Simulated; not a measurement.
Input:
A basis named .json is the Basis Set Exchange file of that set.

Input:
```yaml
crystal:
  periodic: [false, false, false]
  atoms:
    - {symbol: Ag, position_ang: [-0.00000000, -0.00000000, -1.29830898]}
    - {symbol: Ag, position_ang: [0.00000000, 0.00000000, 1.29830898]}
basis:
  gaussian:
    orbitals: def2-QZVPP.json
    fitting: {mean_field: def2-universal-jkfit, correlation: def2-QZVPP-RIFIT.json}
magnetization: {spin_polarized: false}
correlation: {method: mp2, electrons: outside_noble_gas}
```

Task: Which total energy does the run end on?

Result: -293.14053 Eh (RI-MP2/def2-QZVPP). The basis has 176 functions.
